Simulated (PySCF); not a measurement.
A small calculation by hand: oscillator strength and radiative lifetime

Se(I)(GeH3) (GeH₃ISe), SMILES [GeH3][Se]I.

Coordinates come from a B3LYP-D3(BJ)/def2-SVP optimisation. The structure was generated by enumeration, and PubChem lists no compound with its InChIKey, so it may never have been made. The def2 effective core potentials stand for the cores of I; spin–orbit coupling is left out.

TDA-PBE/def2-SVPD (PySCF) puts the first singlet state with f over 0.02 at 5.23 eV (vertical), with the transition dipole (0.046, 0.679, 0.000) in atomic units.

Question: Find the oscillator strength, the wavelength and the radiative lifetime that this transition would have in vacuum if emission retraced absorption.

Answer: 
|μ|² = 0.4632 au, so |μ| = 1.73 D. ΔE = 5.23/27.211 = 0.1922 hartree. f = (2/3) ΔE |μ|² = 0.059 (the program prints 0.059).
λ = 1239.84/5.23 = 237 nm; ν = 42183 cm⁻¹.
Einstein's coefficient A = 0.6670 ν² f s⁻¹ (ν in cm⁻¹) = 7.0e7 s⁻¹, so τ = 1/A = 14 ns. This state is S9; the lower singlets have f = 0.001, 0.003, 0.000, 0.002, 0.016, 0.010, 0.000, 0.002. The figure is the radiative limit of this one transition; relaxation, internal conversion, crossing to triplets and a medium change what is measured.
